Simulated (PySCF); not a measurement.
Isomers of C5H12GaN, from PBE0-D3(BJ)/def2-SVP geometry optimisation, gas phase (PySCF 2.14.0). One conformer each, no zero-point energy, no frequencies.

Question: Which is lowest in electronic energy at this level?
A. `[CH3:1][C:2]#[N+:3][GaH2-:4][CH:5]([CH3:6])[CH3:7]` with N3–Ga4–C5–C6 -63°: A = 2113, B = 1033, C = 831.0 MHz, dipole 7.10 D
B. `CC#[N]->[Ga]([CH3])([CH3])[CH3]` (Ga(NCMe)Me3): A = 2538, B = 908.7, C = 906.9 MHz, dipole 7.05 D
C. Ga(CNMe)Me3, `C[N+]#[C-]->[Ga]([CH3])([CH3])[CH3]`: A = 2546, B = 896.9, C = 895.8 MHz, dipole 7.10 D
D. `[CH3:1][NH:2][Ga:3]1[CH2:4][CH2:5][CH2:6][CH2:7]1` with C1–N2–Ga3–C4 -2°, N2–Ga3–C4–C5 168°, Ga3–C4–C5–C6 36°, C4–C5–C6–C7 -53°, C5–C6–C7–Ga3 37°: A = 4587, B = 1194, C = 987.7 MHz, dipole 1.06 D
E. `[CH3:1][C:2]#[N+:3][GaH2-:4][CH2:5][CH2:6][CH3:7]` with N3–Ga4–C5–C6 -61°, Ga4–C5–C6–C7 180°: A = 1696, B = 989.9, C = 653.0 MHz, dipole 7.29 D

Answer: D. That is `C1C[CH2][Ga]([CH2]1)[NH]C`, 12.7 kcal/mol below the next.

| SMILES | mapped SMILES | E (Eh) | relative (kcal/mol) | relative (kJ/mol) | dipole (D) |
| --- | --- | --- | --- | --- | --- |
| C[NH][Ga]1[CH2]CC[CH2]1 | [CH3:1][NH:2][Ga:3]1[CH2:4][CH2:5][CH2:6][CH2:7]1 | -2176.39876 | 0.0 | 0.0 | 1.06 |
| CC#[N]->[Ga]([CH3])([CH3])[CH3] | – | -2176.37846 | 12.7 | 53.3 | 7.05 |
| CC#[N+][GaH2-][CH2]CC | [CH3:1][C:2]#[N+:3][GaH2-:4][CH2:5][CH2:6][CH3:7] | -2176.36007 | 24.3 | 101.6 | 7.29 |
| CC#[N+][GaH2-][CH](C)C | [CH3:1][C:2]#[N+:3][GaH2-:4][CH:5]([CH3:6])[CH3:7] | -2176.35832 | 25.4 | 106.2 | 7.10 |
| C[N+]#[C-]->[Ga]([CH3])([CH3])[CH3] | – | -2176.34622 | 33.0 | 138.0 | 7.10 |

Cost: 5 timed runs behind this (PBE0-D3(BJ)/def2-SVP geometry optimisation; inputs of 19 atoms) took 1.9 to 5.3 min of wall time each (median 2.4 min), on one thread of various Arm Neoverse and Intel Xeon processors. The hosts were shared with other jobs.
